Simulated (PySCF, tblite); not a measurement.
One entry of a table of gas-phase calculations, keyed by method. Lists by class give the value and the number of equivalent atoms.

```json
{
 "formula": "C5H9Cl3Si",
 "smiles": "C/C([SiH3])=C(/Cl)CC(Cl)Cl",
 "inchi": "InChI=1S/C5H9Cl3Si/c1-3(9)4(6)2-5(7)8/h5H,2H2,1,9H3/b4-3-",
 "charge": 0,
 "multiplicity": 1,
 "geometry_level": "GFN2-xTB",
 "atoms_angstrom": [
  ["C", -0.909, -0.844, -1.399],
  ["C", -0.962, -0.109, -0.091],
  ["Si", -2.57, 0.735, 0.458],
  ["C", 0.105, -0.038, 0.697],
  ["Cl", -0.018, 0.85, 2.189],
  ["C", 1.471, -0.624, 0.481],
  ["C", 2.497, 0.473, 0.235],
  ["Cl", 2.097, 1.377, -1.244],
  ["Cl", 4.125, -0.223, 0.073],
  ["H", -1.823, -0.678, -1.962],
  ["H", -0.069, -0.506, -2.004],
  ["H", -0.805, -1.916, -1.234],
  ["H", -2.34, 2.174, 0.569],
  ["H", -3.0, 0.166, 1.734],
  ["H", -3.571, 0.46, -0.575],
  ["H", 1.778, -1.177, 1.373],
  ["H", 1.456, -1.309, -0.366],
  ["H", 2.528, 1.194, 1.055]
 ],
 "electronic_structure_code": "PySCF",
 "results": {
  "GFN2-xTB geometry": {
   "point_group": "C1",
   "rotational_constants_GHz": [1.418, 0.463, 0.41]
  },
  "PBE0/pcSseg-1 ground state and GIAO shieldings, non-relativistic": {
   "dipole_D": 1.65,
   "homo_eV": -7.39,
   "lumo_eV": -0.98,
   "shift_vs_computed_TMS_C_by_class_ppm": [
    [149.5, 1],
    [141.6, 1],
    [85.8, 1],
    [53.0, 1],
    [20.8, 1]
   ],
   "shift_vs_computed_TMS_H_by_class_ppm": [
    [6.17, 1],
    [4.27, 3],
    [3.06, 2],
    [2.22, 3]
   ],
   "shielding_other_nuclei_by_class_ppm": [
    ["Si", 418.5, 1],
    ["Cl", 671.4, 1],
    ["Cl", 683.3, 2]
   ],
   "charges_hirshfeld_e_by_atom": [-0.12, -0.09, 0.29, 0.01, 0.01, -0.09, 0.04, -0.04, -0.05, 0.05, 0.04, 0.05, -0.08, -0.08, -0.08, 0.05, 0.05, 0.04]
  },
  "GFN2-xTB harmonic vibrations, gas phase": {
   "strongest_ir_bands_cm-1_km_per_mol_modes": [
    [772.3, 144.1, 1],
    [786.9, 130.0, 1],
    [801.3, 439.1, 1],
    [2255.9, 371.6, 1],
    [2271.6, 194.0, 1],
    [2280.4, 229.6, 1]
   ],
   "zpe_kcal_per_mol": 75.6
  }
 }
}
```

With B = h/(8π²I), that is 505.379 GHz u Å² over I, the principal moments of inertia are 356.4, 1091.3 and 1231.7 u Å² (most abundant isotopes). The rotational constants make it an asymmetric top with κ = (2B − A − C)/(A − C) = -0.90, nearer the prolate limit (−1). The dipole matches unit charges of opposite sign 0.34 Å apart (1 e·Å = 4.8032 D). The zero-point energy, half the sum of the 48 harmonic wavenumbers, equals 26440 cm⁻¹ or 316 kJ/mol.

One conformer (not necessarily the lowest) at the GFN2-xTB geometry, without solvent or vibrations. The shieldings hold no spin–orbit term; for a carbon that bears several chlorines this term is known to matter. NMR classes are plain means over equivalent atoms (diastereotopic ones count apart unless rotation or inversion swaps them), as if these changed places fast; in this geometry the members of some classes differ.

Conformer computed: `[CH3:1]/[C:2]([SiH3:3])=[C:4](/[Cl:5])[CH2:6][CH:7]([Cl:8])[Cl:9]`: C2–C4–C6–C7 111°, C4–C6–C7–Cl8 -62°.

Wall times with 18 atoms in the input: PBE0/pcSseg-1 NMR shielding in PySCF, 94 s, on one thread of Arm Neoverse N1. The hosts were shared with other jobs, which can slow a run.
